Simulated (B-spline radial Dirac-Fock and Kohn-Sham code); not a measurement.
Photoelectron lines of Ra²⁺ at 945 eV

System: Ra²⁺, configuration [Xe] 4f14 5d10 6s2 6p6.

Input of the calculation (task.json; shells as n, l, electrons):

```json
{"items": [{
  "Z": 88,
  "q": 2,
  "cfg": [[1, 0, 2], [2, 0, 2], [2, 1, 6], [3, 0, 2], [3, 1, 6], [3, 2, 10], [4, 0, 2], [4, 1, 6], [4, 2, 10], [4, 3, 14], [5, 0, 2], [5, 1, 6], [5, 2, 10], [6, 0, 2], [6, 1, 6]],
  "A": 226,
  "rrms": 5.7211,
  "do": ["binding", "quiet", "photo"],
  "hv": [27.7, 48.9, 78.5, 105.0, 112.0, 158.0, 202.0, 211.0, 236.0, 369.0, 775.0, 945.0, 1200.0, 1250.0, 3590.0, 4170.0, 8840.0, 18700.0, 22700.0, 25100.0, 27800.0, 29600.0, 131000.0, 146000.0]
}]}
```

Command: `python xray_run.py task.json out`

Level of theory: a relativistic central-field model (Hartree-Slater potential of the initial state, Latter tail, multipole expansion of the photon field, Dirac-Fock thresholds); an atomic code on a B-spline grid. The asymmetry parameter β is from the dipole term alone. Kinetic energies are from the vacuum level.

```
  subshell  electrons  binding (eV)  kinetic (eV)  σ (kb)      β
N3 (4p3/2)          4         905.9         39.06     169  -0.42
N4 (4d3/2)          4         662.4         282.6     219  -0.02
N5 (4d5/2)          6         629.1         315.9     354   0.35
N6 (4f5/2)          6         308.0         637.0     701   0.74
N7 (4f7/2)          8         300.0         645.0       ?      ?
   O1 (5s)          2         278.2         666.8    17.6   1.65
O2 (5p1/2)          2         220.0         725.0    14.1   1.10
O3 (5p3/2)          4         181.0         764.0    50.0   1.12
O4 (5d3/2)          4         93.27         851.7    47.9   0.81
O5 (5d5/2)          6         87.68         857.3    72.5   1.08
   P1 (6s)          2         54.94         890.1    3.76   1.70
P2 (6p1/2)          2         37.39         907.6    2.59   1.25
P3 (6p3/2)          4         31.22         913.8    7.96   1.22
```

**Question.** What are σ and β for N7 (4f7/2)?

**Answer.** σ = 907 kb, the largest of all subshells and 35 % of the total, and β = 0.77.

Run: 9.4 s of CPU time on 1 thread of Intel(R) Xeon(R) Platinum 8259CL CPU @ 2.50GHz (shared host), peak memory 0.48 GiB.
